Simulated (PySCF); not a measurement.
Screening by computed properties: pick the candidate that meets the target.

Each SMILES stands for a single optimised conformer of the isolated species, non-relativistic unless stated. Electronic properties by PySCF.

Dipoles, sizes and rotational constants follow the conformer. The torsions of the flexible species, by atom-mapped SMILES:
- `[CH3:1][c:2]1[cH:3][n:4][n:5]([CH2:6][C:7]([F:8])([F:9])[F:10])[n:11]1`: N4–N5–C6–C7 -87°, N5–C6–C7–F8 -61°
- `[CH3:1][Si:2]([CH3:3])([CH3:4])[P:5]1[CH2:6][CH2:7][CH2:8]1`: C1–Si2–P5–C6 84°
- `[CH3:1][CH2:2][CH2:3]/[CH:4]=[CH:5]/[C:6]([C:7]#[N:8])=[CH:9]/[SiH3:10]`: C1–C2–C3–C4 177°, C2–C3–C4–C5 117°, C4–C5–C6–C7 -2°
- `[CH3:1][PH+:2]([CH3:3])[CH2:4][CH2:5][CH2:6][OH:7]`: C1–P2–C4–C5 -44°, P2–C4–C5–C6 -60°, C4–C5–C6–O7 48°, H–O7–C6–C5 175°
- `[CH:1]#[C:2][CH2:3][P@@:4]([CH3:5])(=[O:6])[CH:7]([CH3:8])[CH3:9]`: C2–C3–P4–C5 60°, C3–P4–C7–C8 -63°
- `[N:1]#[C:2][C:3]#[C:4][CH2:5][CH2:6][Cl:7]`: C4–C5–C6–Cl7 180°
- `[CH3:1][O:2][C:3]1=[C:4]([CH3:5])[P:6]1[CH:7]([CH3:8])[CH3:9]`: C1–O2–C3–C4 170°, C4–P6–C7–C8 142°

(1) Wanted: smallest rotational constant between 0.5 GHz and 1.1 GHz (GFN2-xTB) and HOMO energy below -6.7 eV (PBE0/pcSseg-1), at GFN2-xTB geometries. Which candidate meets both?
A. `C(CC[PH+](C)C)O`
B. `C[Si](C)(C)P1CCC1`
C. `c1(C)nn(CC(F)(F)F)nc1`
D. `CCC/C=C/C(C#N)=C/[SiH3]`

(2) Wanted: HOMO–LUMO gap between 7.2 eV and 7.7 eV (PBE0/pcSseg-1) and dipole moment below 3.6 D (PBE0/pcSseg-1), at GFN2-xTB geometries. Which candidate meets both?
A. `COC1=C(C)P1C(C)C`
B. `C#CC[P@@](C)(=O)C(C)C`
C. `N#CC#CCCCl`
D. `CCC/C=C/C(C#N)=C/[SiH3]`
E. `Cc1cnn(CC(F)(F)F)n1`
F. `C[Si](C)(C)P1CCC1`

Answers

(1) C. Computed values:
| species | smallest rotational constant | HOMO energy |
| --- | --- | --- |
| CCC/C=C/C(C#N)=C/[SiH3] | 0.345 GHz | -7.14 eV |
| c1(C)nn(CC(F)(F)F)nc1 | 0.598 GHz | -7.68 eV |
| C[Si](C)(C)P1CCC1 | 0.975 GHz | -6.29 eV |
| C(CC[PH+](C)C)O | 1.285 GHz | -12.44 eV |

(2) E. Computed values:
| species | HOMO–LUMO gap | dipole moment |
| --- | --- | --- |
| CCC/C=C/C(C#N)=C/[SiH3] | 5.23 eV | 3.71 D |
| COC1=C(C)P1C(C)C | 6.43 eV | 1.09 D |
| C[Si](C)(C)P1CCC1 | 6.57 eV | 1.48 D |
| N#CC#CCCCl | 7.10 eV | 3.03 D |
| Cc1cnn(CC(F)(F)F)n1 | 7.34 eV | 2.27 D |
| C#CC[P@@](C)(=O)C(C)C | 8.09 eV | 3.44 D |

Timing: 7 timed runs behind this (PBE0/pcSseg-1 NMR shielding; inputs of 11 to 23 atoms) needed 17 s to 2.3 min of wall time each (median 45 s), on one thread of Arm Neoverse V1 or Arm Neoverse V2 (where recorded). Some hosts were shared with other jobs, which can slow a run.
